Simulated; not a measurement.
Candidate structures and what became of them. Au2Br2. Multiplicity 1 throughout.

A. one intended bridge
B. both ligands on one centre, atom Au1
C. twisted
D. linear
E. two intended bridges, planar ring

Q: From which guess does PBE0-D3(BJ)/def2-TZVP with def2 ECPs, restricted reach the lowest energy?

A: A and B, the latter only after its saddle point is followed downhill (final structure: planar, 4 bonds (1 Au with 2 neighbours, 1 Au with 3 neighbours, 1 Br with 1 neighbour, 1 Br with 2 neighbours); Cs).

```tsv
	first stationary point	final structure	point group	ΔE (kcal/mol)
A	minimum	network as at the start; planar, 4 bonds (1 Au with 2 neighbours, 1 Au with 3 neighbours, 1 Br with 1 neighbour, 1 Br with 2 neighbours)	Cs	0.0
B	first-order saddle (C2v; mode on Br/Au)	planar, 4 bonds (1 Au with 2 neighbours, 1 Au with 3 neighbours, 1 Br with 1 neighbour, 1 Br with 2 neighbours)	Cs	0.0
C	very flat minimum	network as at the start; a trans-bent chain Br–Au–Au–Br	C2h	15.6
D	saddle of order 2 or more (D∞h; mode on Au/Br; against the end: Au–Au 2.98 against 2.59 Å; sorted bond angles differing by up to 52°)	network as at the start; a trans-bent chain Br–Au–Au–Br	C2h	15.6
E	minimum	network as at the start; planar, 4 bonds (2 Au with 2 neighbours, 2 Br with 2 neighbours)	D2h	5.2
```

A symmetric start tends to keep its symmetry and may stop on a saddle point; such points were followed down their imaginary modes. ΔE is the electronic energy of the final structure above the lowest one found. Bonds are judged by distance (1.2 times the sum of covalent radii, 1.32 for bridging hydrogen, 1.5 where pieces are held stiffly; atoms across a flat four-ring of two O, N, S or halogen bridges, and doubly bridged s-block atoms, are not joined). These are local relaxations, not a global search.
Spin–orbit coupling is left out, which matters for heavy atoms.
